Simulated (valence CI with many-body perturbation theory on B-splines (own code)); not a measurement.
E1 line list for Ac LXXVII

Level of theory: relativistic CI+MBPT: three valence electrons over a frozen Dirac-Fock core [Ne], a basis of 11 s, 11 p, 10 d, 8 f, 5 g, 2 h functions for each j, with the one-electron correlation potential Σ1 (screened to all orders), the two-electron term Σ2, the three-electron term Σ3, Breit, model QED; selected single and double excitations, second order for the rest, scaled by the run's own slope (own B-spline code, finite nucleus).

The last digits are not significant, and no measured levels were compared; by estimate large intervals hold to a few tenths of a per cent, small ones and those within an open d or f shell to about a per cent.

Lines 101 to 150 of 579 in falling wavelength, among levels below 5212.6 eV, chosen from the strongest by gf and those to the six lowest levels. Wavelengths and rates use the calculated energies. Electric multipoles are in the length gauge, E1 and E2 with the static RPA response of the core. Weak lines are less certain than strong ones. Lines between different terms over intervals too small for the method are left out, as are lines whose strength nearly cancels. The highest levels of a list are the least certain.

Levels are named by their leading jj configuration (3d3/2^4 stands for four electrons in 3d with j = 3/2), which in mixed levels can hold well under half, so a name can repeat and another be missing. Letters in brackets count levels of one name in rising energy.

```
λ vac (Å)                          Upper                          Lower   A (s⁻¹)  log gf  Branch %
    26.73             (3s 3d5/2^2) J=9/2     (3s 3p3/2 3d5/2) J=7/2 [a]  7.16e+11   -0.12      46.7
    26.66  (3p1/2 3d3/2 3d5/2) J=5/2 [a]  (3p1/2 3p3/2 3d3/2) J=3/2 [a]  3.36e+11   -0.67      28.4
    26.65      (3d3/2^2 3d5/2) J=5/2 [a]      (3p3/2 3d3/2^2) J=3/2 [a]  3.84e+11   -0.61       2.2
    26.64             (3s 3d5/2^2) J=3/2         (3s 3p3/2 3d5/2) J=1/2  3.75e+11   -0.80      16.7
    26.61          (3d3/2^2 3d5/2) J=9/2          (3p3/2 3d3/2^2) J=7/2  6.72e+11   -0.15       4.2
    26.61      (3p3/2 3d5/2^2) J=7/2 [a]          (3p3/2^2 3d5/2) J=9/2  1.70e+11   -0.84       1.6
    26.60      (3p3/2 3d5/2^2) J=7/2 [a]          (3p3/2^2 3d5/2) J=7/2  2.08e+11   -0.75       1.9
    26.53         (3s 3p3/2 3d5/2) J=1/2             (3s 3p3/2^2) J=1/2  8.04e+11   -0.77      48.2
    26.52             (3s 3d5/2^2) J=7/2     (3s 3p3/2 3d5/2) J=7/2 [b]  3.66e+11   -0.51      18.4
    26.50     (3s 3p1/2 3d5/2) J=5/2 [b]     (3s 3p1/2 3p3/2) J=3/2 [b]  4.07e+11   -0.59      62.5
    26.50                (3d5/2^3) J=5/2      (3p3/2 3d5/2^2) J=7/2 [b]  3.24e+11   -0.69      13.8
    26.49  (3p3/2 3d3/2 3d5/2) J=5/2 [d]      (3p3/2^2 3d3/2) J=3/2 [b]  7.25e+11   -0.34       3.7
    26.47      (3d3/2 3d5/2^2) J=7/2 [b]  (3p3/2 3d3/2 3d5/2) J=5/2 [c]  1.89e+11   -0.80       2.1
    26.47          (3d3/2^2 3d5/2) J=7/2          (3p3/2 3d3/2^2) J=7/2  1.66e+11   -0.86       1.0
    26.43          (3d3/2^2 3d5/2) J=7/2          (3p3/2 3d3/2^2) J=5/2  5.29e+11   -0.35       3.2
    26.41      (3p1/2 3d3/2 3d5/2) J=9/2      (3p1/2 3p3/2 3d3/2) J=7/2  5.42e+11   -0.25      82.9
    26.39  (3p1/2 3d3/2 3d5/2) J=3/2 [a]  (3p1/2 3p3/2 3d3/2) J=1/2 [a]  2.20e+11   -1.04      22.8
    26.39          (3p3/2 3d5/2^2) J=9/2          (3p3/2^2 3d5/2) J=9/2  7.11e+11   -0.13       6.4
    26.37          (3p3/2 3d5/2^2) J=9/2          (3p3/2^2 3d5/2) J=7/2  4.54e+11   -0.32       4.1
    26.37     (3s 3p3/2 3d5/2) J=5/2 [a]             (3s 3p3/2^2) J=5/2  5.32e+11   -0.48      18.7
    26.37                (3d5/2^3) J=9/2          (3p3/2 3d5/2^2) J=9/2  8.31e+11   -0.06      43.7
    26.35      (3d3/2 3d5/2^2) J=5/2 [b]  (3p3/2 3d3/2 3d5/2) J=5/2 [c]  2.74e+11   -0.77       2.9
    26.33  (3p1/2 3p3/2 3d5/2) J=5/2 [a]          (3p1/2 3p3/2^2) J=5/2  3.40e+11   -0.67       5.7
    26.32  (3p3/2 3d3/2 3d5/2) J=7/2 [c]          (3p3/2^2 3d3/2) J=5/2  1.03e+12   -0.07       5.4
    26.31      (3p1/2 3p3/2 3d5/2) J=1/2     (3s 3p3/2 3d3/2) J=1/2 [a]  4.61e+11   -1.02      12.1
    26.31      (3d3/2^2 3d5/2) J=5/2 [b]      (3p3/2 3d3/2^2) J=3/2 [b]  6.75e+11   -0.38       3.8
    26.31          (3d3/2^2 3d5/2) J=1/2          (3p3/2 3d3/2^2) J=1/2  5.52e+11   -0.94       3.1
    26.29     (3s 3d3/2 3d5/2) J=3/2 [b]     (3s 3p3/2 3d3/2) J=3/2 [b]  3.56e+11   -0.83       2.1
    26.28          (3p3/2^2 3d5/2) J=3/2                (3p3/2^3) J=3/2  9.93e+11   -0.39       4.4
    26.27      (3d3/2 3d5/2^2) J=3/2 [b]  (3p3/2 3d3/2 3d5/2) J=1/2 [b]  4.31e+11   -0.75       4.5
    26.27  (3p1/2 3d3/2 3d5/2) J=7/2 [a]  (3p1/2 3p3/2 3d3/2) J=5/2 [a]  4.13e+11   -0.47      57.9
    26.26                (3d5/2^3) J=3/2          (3p3/2 3d5/2^2) J=1/2  5.25e+11   -0.66      23.4
    26.26         (3s 3p1/2 3d5/2) J=3/2     (3s 3p1/2 3p3/2) J=3/2 [b]  1.42e+11   -1.23       9.6
    26.25     (3s 3d3/2 3d5/2) J=7/2 [a]     (3s 3p3/2 3d3/2) J=5/2 [a]  6.90e+11   -0.24       5.2
    26.24      (3d3/2 3d5/2^2) J=5/2 [b]  (3p3/2 3d3/2 3d5/2) J=7/2 [c]  2.50e+11   -0.81       2.7
    26.22          (3p3/2 3d5/2^2) J=1/2          (3p3/2^2 3d5/2) J=1/2  1.33e+12   -0.56      11.1
    26.21      (3p3/2 3d5/2^2) J=5/2 [b]      (3p3/2^2 3d5/2) J=5/2 [a]  6.85e+11   -0.37       5.5
    26.21      (3p3/2 3d5/2^2) J=3/2 [a]      (3p3/2^2 3d5/2) J=5/2 [a]  7.30e+11   -0.52       6.4
    26.20  (3p3/2 3d3/2 3d5/2) J=5/2 [c]          (3p3/2^2 3d3/2) J=5/2  5.30e+11   -0.49       2.7
    26.20          (3p1/2^2 3d5/2) J=5/2          (3p1/2^2 3p3/2) J=3/2  3.33e+11   -0.69      44.8
    26.18  (3p1/2 3d3/2 3d5/2) J=3/2 [a]  (3p1/2 3p3/2 3d3/2) J=3/2 [a]  3.96e+11   -0.79      41.2
    26.16  (3p3/2 3d3/2 3d5/2) J=1/2 [b]      (3p3/2^2 3d3/2) J=3/2 [b]  8.37e+11   -0.77       4.2
    26.16          (3d3/2^2 3d5/2) J=3/2      (3p3/2 3d3/2^2) J=3/2 [a]  3.88e+11   -0.80       2.2
    26.16      (3p1/2 3d3/2 3d5/2) J=1/2  (3p1/2 3p3/2 3d3/2) J=1/2 [a]  5.92e+11   -0.92      68.5
    26.16             (3s 3d5/2^2) J=1/2     (3s 3p3/2 3d5/2) J=3/2 [b]  9.41e+11   -0.71      42.2
    26.16  (3p1/2 3d3/2 3d5/2) J=5/2 [b]  (3p1/2 3p3/2 3d3/2) J=3/2 [b]  3.33e+11   -0.69       2.8
    26.12      (3p3/2 3d5/2^2) J=3/2 [b]      (3p3/2^2 3d5/2) J=5/2 [b]  6.16e+11   -0.60       4.9
    26.08     (3s 3p3/2 3d5/2) J=5/2 [b]             (3s 3p3/2^2) J=3/2  1.19e+12   -0.14       8.3
    26.06  (3p3/2 3d3/2 3d5/2) J=9/2 [b]          (3p3/2^2 3d3/2) J=7/2  1.22e+12    0.10       6.7
    26.05      (3d3/2 3d5/2^2) J=3/2 [a]  (3p3/2 3d3/2 3d5/2) J=5/2 [b]  3.98e+11   -0.79       4.0
```

The run behind this took 70 s (wall time) on one thread of Intel Xeon Platinum 8488C (Sapphire Rapids). The host was shared with other jobs, which can slow a run.
